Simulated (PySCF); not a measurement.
Choosing a molecule for a target property.

All species are isolated and taken at one optimised geometry, non-relativistic unless stated; the electronic structure was computed with PySCF and density fitting.

The conformers computed, where there is a choice (atom-mapped SMILES and torsion angles):
- `[CH2:1]=[C:2]([CH2:3]/[CH:4]=[CH:5]\[CH2:6][CH3:7])[O:8][GeH3:9]`: C1–C2–C3–C4 -113°, C2–C3–C4–C5 -93°, C4–C5–C6–C7 -118°, C1–C2–O8–Ge9 8°

The conformers of `[GeH3][O]C1CCC=CCC1`, `C[C@@]1([O][GeH3])C[C@H]2C[C@@H]1C2` and `CC[C@@H]1C=C[C@@H](OC)[GeH2]1` aren't listed.

Question: Wanted: vertical ionisation energy below 8.8 eV (ΔSCF B3LYP/def2-SVPD) and HOMO energy above -6.84 eV (B3LYP/def2-SVPD), at PBE0-D3(BJ)/def2-SVP geometries. Which candidate meets both?
A. `[GeH3][O]C1CCC=CCC1`
B. `CC[C@@H]1C=C[C@@H](OC)[GeH2]1`
C. `C[C@@]1([O][GeH3])C[C@H]2C[C@@H]1C2`
D. `C=C(C/C=C\CC)[O][GeH3]`

Answer: D. Computed values:
```
                            species  vertical ionisation energy  HOMO energy
             C=C(C/C=C\CC)[O][GeH3]                     8.29 eV     -6.34 eV
      CC[C@@H]1C=C[C@@H](OC)[GeH2]1                     8.75 eV     -6.90 eV
                [GeH3][O]C1CCC=CCC1                     8.89 eV     -6.78 eV
C[C@@]1([O][GeH3])C[C@H]2C[C@@H]1C2                     9.31 eV     -7.35 eV
```

Question: Wanted: lowest singlet excitation between 5.4 eV and 6 eV (TDDFT B3LYP/def2-SVPD) and static isotropic polarisability above 114 au (B3LYP/def2-SVPD), at PBE0-D3(BJ)/def2-SVP geometries. Which candidate meets both?
A. `C[C@@]1([O][GeH3])C[C@H]2C[C@@H]1C2`
B. `[GeH3][O]C1CCC=CCC1`
C. `CC[C@@H]1C=C[C@@H](OC)[GeH2]1`
D. `C=C(C/C=C\CC)[O][GeH3]`

Answer: C. Computed values:
```
                            species  lowest singlet excitation  static isotropic polarisability
             C=C(C/C=C\CC)[O][GeH3]                    5.16 eV                         123.0 au
      CC[C@@H]1C=C[C@@H](OC)[GeH2]1                    5.62 eV                         119.8 au
                [GeH3][O]C1CCC=CCC1                    6.19 eV                         116.4 au
C[C@@]1([O][GeH3])C[C@H]2C[C@@H]1C2                    6.30 eV                         111.2 au
```

Timing: 4 timed runs behind this (TDDFT B3LYP/def2-SVPD; inputs of 23 atoms) took 5.8 to 19 min of wall time each, on one thread of various Arm Neoverse processors. The hosts were shared with other jobs, which can slow a run.
